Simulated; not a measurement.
All values below come from frozen-core CCSD(T)/cc-pVTZ // B3LYP-D3(BJ)/def2-TZVP.

Input:
```yaml
crystal:
  periodic: [false, false, false]
  atoms:
    - { symbol: N, position_ang: [2.469686, -0.028378, -0.010876] }
    - { symbol: C, position_ang: [1.317994, -0.014642, -0.005589] }
    - { symbol: Ge, position_ang: [-0.614741, 0.007049, 0.002691] }
    - { symbol: H, position_ang: [-1.046156, 1.306851, -0.677802] }
    - { symbol: H, position_ang: [-1.07472, -1.226379, -0.775612] }
    - { symbol: H, position_ang: [-1.052062, -0.0445, 1.46719] }
basis:
  gaussian: { orbitals: cc-pVTZ }
correlation:
  method: ccsd_t
```

Output:

```
WARN dft: RAYON_NUM_THREADS=2 ignored (pool sized by the plan → 2); use --threads N
Functional definition: HF
869 factors; integrals over basis functions are off by at most 1.3e-3 eV
mean field evaluation 1: about -59032.0400 eV, gradient 3.1e1 eV
mean field evaluation 2: about -59032.1421 eV, gradient 3.1e1 eV
mean field evaluation 4: about -59034.7893 eV, gradient 3.8e0 eV
mean field evaluation 8: about -59034.8496 eV, gradient 2.6e-1 eV
mean field evaluation 16: about -59032.0383 eV, gradient 3.1e1 eV
mean field -59034.84987518 eV, -2169.4907176546 hartree, gradient 2.1e-6 eV, S^2 0.000000; 0 other end points of the search recorded, 0 dependent functions left out
11 core orbitals not correlated
reference -59034.84987518 eV, -2169.4907176546 hartree; 13, 13 occupied and 121, 121 virtual orbitals, 869 factors
second order -14.77138184 eV of doubles, -0.00000000 eV of singles
cycle   1  -14.59368695 eV  change    1.8e-1 eV  update   1.1e-1
cycle   2  -15.16554788 eV  change   -5.7e-1 eV  update   3.3e-2
cycle   3  -15.26129083 eV  change   -9.6e-2 eV  update   1.5e-2
cycle   4  -15.26019036 eV  change    1.1e-3 eV  update   3.7e-3
cycle   5  -15.26309503 eV  change   -2.9e-3 eV  update   1.5e-3
cycle   6  -15.26343503 eV  change   -3.4e-4 eV  update   3.5e-4
cycle   7  -15.26347618 eV  change   -4.1e-5 eV  update   1.1e-4
cycle   8  -15.26353708 eV  change   -6.1e-5 eV  update   3.3e-5
cycle   9  -15.26354614 eV  change   -9.1e-6 eV  update   1.2e-5
perturbative correction -0.73808953 eV, -0.0271242898 hartree
Total energy: -59050.85151085 eV, -2170.0787669188 hartree
```

Cost: roughly 70 core-seconds.
